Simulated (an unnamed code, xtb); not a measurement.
Breaking the Be1–H2 bond in CH4Be (SMILES [BeH][CH3]) (multiplicity 1 held, fragments rigid). Energies count from the point at 1.332 Å.
Geometry at that point (charge 0, multiplicity 1):
```xyz
6

Be    -0.939    -0.495    -0.134
H     -2.107    -1.111    -0.301
C      0.531     0.280     0.076
H      1.015    -0.006     1.016
H      0.422     1.370     0.095
H      1.237     0.046    -0.728
```

```json
[
 {"level": "GFN2-xTB", "energy at R = 4.261 Å (kcal/mol)": "114.26", "cost": "-"},
 {"level": "R-HF/aug-cc-pVDZ", "energy at R = 4.261 Å (kcal/mol)": "146.16", "cost": "-"},
 {"level": "U-HF/aug-cc-pVDZ", "energy at R = 4.261 Å (kcal/mol)": "73.97", "cost": "-"},
 {"level": "R-MP2/aug-cc-pVDZ", "energy at R = 4.261 Å (kcal/mol)": "125.06", "cost": "-"},
 {"level": "U-MP2/aug-cc-pVDZ", "energy at R = 4.261 Å (kcal/mol)": "89.06", "cost": "-"},
 {"level": "R-SCS-MP2/aug-cc-pVDZ", "energy at R = 4.261 Å (kcal/mol)": "121.16", "cost": "-"},
 {"level": "U-SCS-MP2/aug-cc-pVDZ", "energy at R = 4.261 Å (kcal/mol)": "92.12", "cost": "-"},
 {"level": "R-CCSD/aug-cc-pVDZ", "energy at R = 4.261 Å (kcal/mol)": "96.78", "cost": "-"},
 {"level": "U-CCSD/aug-cc-pVDZ", "energy at R = 4.261 Å (kcal/mol)": "93.02", "cost": "-"},
 {"level": "R-CCSD(T)/aug-cc-pVDZ", "energy at R = 4.261 Å (kcal/mol)": "87.82", "cost": "-"},
 {"level": "U-CCSD(T)/aug-cc-pVDZ", "energy at R = 4.261 Å (kcal/mol)": "92.97", "cost": "-"},
 {"level": "CASSCF(2,2)/aug-cc-pVDZ", "energy at R = 4.261 Å (kcal/mol)": "81.61", "cost": "-"},
 {"level": "SC-NEVPT2 on CASSCF(2,2)/aug-cc-pVDZ", "energy at R = 4.261 Å (kcal/mol)": "87.81", "cost": "×1"},
 {"level": "FIC-NEVPT4(SD) on CASSCF(2,2)/aug-cc-pVDZ", "energy at R = 4.261 Å (kcal/mol)": "91.93", "cost": "×1"},
 {"level": "FIC-MRCISD on CASSCF(2,2)/aug-cc-pVDZ", "energy at R = 4.261 Å (kcal/mol)": "91.19", "cost": "-"},
 {"level": "FIC-MRCISD+Q on CASSCF(2,2)/aug-cc-pVDZ", "energy at R = 4.261 Å (kcal/mol)": "92.59", "cost": "×1"}
]
```

The rows run from 73.97 (U-HF/aug-cc-pVDZ) to 146.16 kcal/mol (R-HF/aug-cc-pVDZ). In aug-cc-pVDZ the value moves U-HF 73.97, U-MP2 89.06, U-CCSD 93.02, U-CCSD(T) 92.97, a shift of 19.00 from U-HF to U-CCSD(T). At this length restricted coupled cluster has broken down: R-CCSD (96.78) ends too high and R-CCSD(T) (87.82) too low, its triples correction overshooting, beside 92.97 for U-CCSD(T) and 92.59 for FIC-MRCISD+Q; both are failures of the method on a closed-shell reference, not the bond's true energy.

R- and RO- levels are restricted; in cc, def2 and unpolarised 6-31G sets they are followed outwards from rest. U- levels take the lowest unrestricted solution at each point, which mixes spins at long bonds. Active spaces are followed from a long bond inwards. Curves can end on different states.

Correlated levels freeze the cores.

Doubts at one or more of the structures used: a restricted determinant that unrestricted orbitals would lower (R-HF/aug-cc-pVDZ, R-MP2/aug-cc-pVDZ, R-SCS-MP2/aug-cc-pVDZ, R-CCSD/aug-cc-pVDZ, R-CCSD(T)/aug-cc-pVDZ); a spin-contaminated determinant (U-HF/aug-cc-pVDZ, U-MP2/aug-cc-pVDZ, U-SCS-MP2/aug-cc-pVDZ, U-CCSD/aug-cc-pVDZ, U-CCSD(T)/aug-cc-pVDZ); other coupled-cluster roots lie near (R-CCSD/aug-cc-pVDZ, R-CCSD(T)/aug-cc-pVDZ); T1 above 0.05 (R-CCSD/aug-cc-pVDZ, R-CCSD(T)/aug-cc-pVDZ).

The values were computed with the unnamed code (Gaussian orbitals); xtb for the GFN methods.  The GFN methods have no spin term and hold the electronic entropy of 300 K.

Costs are rough ratios of core time to FIC-NEVPT4(SD) on CASSCF(2,2)/aug-cc-pVDZ (about 2.6 s over the structures, on one shared machine); a dash marks a level with no comparable run of its own.

The unnamed code is an electronic-structure program.
